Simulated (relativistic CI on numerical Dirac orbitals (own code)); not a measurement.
Method of calculation: Dirac-Coulomb-Breit CI, separate exchange-only KLI orbitals for each configuration, model QED, unscaled Slater integrals (own radial code, finite nucleus).

Configurations in the expansion (outside the closed core [Kr] 4d10): 4f14.5s2.5p3, 4f14.5s.5p4, 4f14.5s2.5p2.5d, 4f14.5s.5p3.5d, 4f14.5s2.5p2.5f, 4f13.5s2.5p4, 4f14.5s.5p3.5f, 4f14.5s2.5p2.5g, 4f14.5p4.5d, 4f14.5s2.5p2.6s, 4f14.5s.5p2.5d2, 4f14.5s.5p3.5g, 4f14.5s2.5p.5d.5f, 4f14.5s2.5p2.6p, 4f13.5s2.5p3.5d, 4f14.5p4.6s, 4f14.5s.5p3.6s, 4f14.5s2.5p2.6d, 4f14.5s.5p2.5d.6s, 4f14.5s2.5p.5f.6s, 4f14.5p5, 4f13.5p6, 4f14.5s2.5p.5d2, 4f14.5s2.5d3, 4f14.5s.5p.5d3, 4f14.5s2.5d2.5f, 4f14.5s.5p.5d2.5f, 4f14.5p3.5d2, 4f14.5p2.5d3, 4f14.5p2.5d2.5f, 4f13.5p4.5d2, 4f14.5s2.5p.5f2, 4f14.5s2.5d.5f2, 4f14.5s.5p.5d.5f2, 4f14.5s2.5f3, 4f14.5s.5p.5f3, 4f14.5s2.5p.5d.6s, 4f14.5s2.5d2.6s, 4f14.5s.5p.5d2.6s, 4f14.5s2.5d.5f.6s, 4f14.5s.5p.5d.5f.6s, 4f14.5p4.5f, 4f13.5p5.5f, 4f14.5s.5p2.5d.5f, 4f14.5p2.5d.5f2, 4f14.5s2.5p.6s2, 4f14.5s2.5d.6s2, 4f14.5s.5p.5d.6s2, 4f14.5s2.5f.6s2, 4f14.5s.5p.5f.6s2. Double excitations out of closed p, d and f shells are left out; levels of such configurations are missing from the list, as are those of other unlisted configurations, and high levels can miss mixing partners. These lack a partner that the ground configuration has and come out too high: 4f13.5s2.5p3.5d, 4f14.5s2.5p2.5g, 4f14.5s.5p3.5g, 4f14.5s2.5p2.6p, 4f14.5s2.5p2.6d.

At this charge energies of transitions that change n are usually good to better than 1 %, and those within a shell (Δn = 0) to a few per cent.

Outline of the computed level scheme of Ra XXIV. Lowest level of each configuration: 4f14.5s2.5p3 2P°_3/2 at 0.000 eV; 4f14.5s2.5p2.5d 2D_3/2 at 90.262 eV; 4f14.5s.5p4 4P_5/2 at 99.317 eV; 4f13.5s2.5p4 4G°_11/2 at 182.775 eV; 4f14.5s.5p3.5d 4D°_5/2 at 192.370 eV.

Some strong electric-dipole decays among the lowest 45 levels: 4f14.5s2.5p2.5d 2D_3/2 → 4f14.5s2.5p3 2P°_3/2 (1.1e+12 s⁻¹); 4f14.5s2.5p2.5d 2P_1/2 → 4f14.5s2.5p3 2P°_3/2 (9.0e+11 s⁻¹); 4f14.5s2.5p2.5d 4P_1/2 → 4f14.5s2.5p3 4S°_3/2 (7.9e+11 s⁻¹); 4f14.5s2.5p2.5d 2D_3/2 → 4f14.5s2.5p3 4S°_3/2 (6.6e+11 s⁻¹); 4f14.5s2.5p2.5d 2D_5/2 → 4f14.5s2.5p3 2P°_3/2 (6.3e+11 s⁻¹); 4f14.5s.5p4 2P_1/2 → 4f14.5s2.5p3 2P°_1/2 (5.0e+11 s⁻¹); 4f14.5s2.5p2.5d 2D_5/2 → 4f14.5s2.5p3 2D°_5/2 (4.7e+11 s⁻¹); 4f14.5s2.5p2.5d 2F_5/2 → 4f14.5s2.5p3 4S°_3/2 (4.6e+11 s⁻¹).

LS names give the leading component of a level, which can be under half, so a name can repeat, a term be missing and a line seem to break the LS rules.

Run time: the calculation behind this took 24 s of wall time on one thread of Intel Xeon Platinum 8259CL (Skylake/Cascade Lake). The host was shared with other jobs.
